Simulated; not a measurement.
The numbers below are computed, except where a source is named.
Orbital eigenvalues (eV) of the uranium ion U2+, [Rn] 5f4, at several levels of relativity; Dirac values are averaged over j with weights 2j + 1. Spin-unpolarised spherical Kohn-Sham, PBE, point nucleus unless stated (finite: rms radius 5.8571 fm), a radial shooting solver on a logarithmic mesh with Libxc functionals. A level marked "c x" has the speed of light scaled by that factor and shares open shells by 2j + 1; other Dirac levels either fill j = l - 1/2 first or share by 2j + 1.

| shell | non-rel. | scalar-rel. | Dirac, 2j+1 shares, finite nucleus | Dirac, c x 3 | change of magnitude, last against first (%) |
|---|---|---|---|---|---|
| 3p | -4115.3 | -4466.9 | -4527.6 | -4153.0 | +0.92 |
| 3d | -3597.7 | -3582.9 | -3570.4 | -3595.9 | -0.05 |
| 4s | -1110.6 | -1405.5 | -1397.7 | -1135.0 | +2.19 |
| 4p | -982.85 | -1071.5 | -1087.7 | -992.33 | +0.96 |
| 4d | -744.72 | -736.49 | -733.75 | -743.84 | -0.12 |
| 4f | -415.03 | -381.35 | -379.47 | -411.33 | -0.89 |
| 5s | -247.09 | -318.92 | -316.93 | -252.95 | +2.37 |
| 5p | -197.89 | -215.93 | -219.84 | -199.82 | +0.97 |
| 5d | -112.21 | -107.91 | -107.41 | -111.72 | -0.43 |
| 6s | -45.185 | -58.115 | -57.747 | -46.160 | +2.16 |
| 6p | -31.877 | -34.068 | -34.773 | -32.082 | +0.64 |
| 5f | -17.981 | -13.369 | -13.253 | -17.407 | -3.19 |

Cost: 4 timed runs behind this took 0.25 to 0.36 s of wall time each, on one thread (processor not recorded).
